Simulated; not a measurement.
Reactions of `CB(F)O[SiH3]`.

Isolated molecules relaxed with PBE0-D4/def2-TZVP; ΔE leaves out vibrations. CCSD(T)/CBS adds triple-zeta CCSD(T) − MP2 to the extrapolated MP2 energy (def2 sets, frozen cores). This one scheme is used for every species. DFT in def2-TZVPP. B3LYP here is the variant with VWN-RPA as its local correlation; programs differ in this. No spin–orbit coupling; open shells (•) take unrestricted orbitals. For Ga, Mg outer-core shells are correlated without core-valence functions, which leaves a few kJ/mol of doubt a bond. Scalar relativity is left out up to krypton. Each species was taken in one conformer, which may not be the lowest.

| reaction | ωB97X-V (eV) | HF/CBS(def2) (eV) | B3LYP-D4 (eV) | CCSD/CBS(def2) (eV) | CCSD(T)/CBS(def2) (eV) |
| --- | --- | --- | --- | --- | --- |
| `CB(F)O[SiH3]` + HCl → `FB(Cl)O[SiH3]` + CH₄ | -0.75 | -0.79 | -0.78 | -0.73 | -0.74 |
| `CB(F)O[SiH3]` + `CBCl` → `CB(F)BCl` + `CO[SiH3]` | 2.88 | 2.99 | 2.90 | 2.96 | 2.95 |
| `CB(F)O[SiH3]` + `[CH3][Ga]([CH3])[O][SiH3]` → `CB(O[SiH3])O[SiH3]` + `[CH3][Ga]([CH3])[F]` | 0.06 | 0.12 | 0.04 | 0.11 | 0.10 |
| `CB(F)O[SiH3]` + HCl → `CB(Cl)O[SiH3]` + H–F | 0.60 | 0.79 | 0.60 | 0.57 | 0.53 |
| `CB(F)O[SiH3]` + `O=C[SiH](O)Cl` → `O=C[SiH](Cl)O[SiH3]` + `CB(O)F` | -0.19 | -0.20 | -0.21 | -0.20 | -0.19 |
| `CB(F)O[SiH3]` + `O[Si@@H](Cl)[Si@@H](O)Cl` → `CO[Si@H](Cl)[Si@H](O)Cl` + `FBO[SiH3]` | 1.03 | 0.96 | 1.00 | 1.08 | 1.07 |
| `CB(F)O[SiH3]` → `B[SiH](F)OC` | 2.83 | 2.85 | 2.88 | 2.85 | 2.86 |
| `CB(F)O[SiH3]` + `[CH3][Mg][OH]` → `[CH3][Mg][O][SiH3]` + `CB(O)F` | -0.39 | -0.42 | -0.38 | -0.41 | -0.42 |
| `CB(F)O[SiH3]` → `FBOC[SiH3]` | 2.10 | 2.29 | 2.10 | 2.20 | 2.16 |
| `CB(F)O[SiH3]` → `CB([O])F`• + `[SiH3]`• | 5.36 | 4.13 | 5.14 | 5.42 | 5.50 |

Largest T1 diagnostic: 0.018, for `CB([O])F`•.

Wall times of runs on species here (2 to 15 atoms): PBE0-D4/def2-TZVPP single point (24 runs), 0.15 to 7 s each on 2 to 4 threads, plus one NVIDIA H100 GPU for 4 of the runs; PBE0-D4/def2-TZVP vibrational analysis (20 runs), 1.2 s to 3.7 min each on 2 to 4 threads, plus one NVIDIA H100 GPU for one of the runs. They ran on various AMD EPYC, Arm Neoverse and Intel Xeon processors (where recorded). Some hosts and some GPUs were shared with other jobs. The program was a development build.
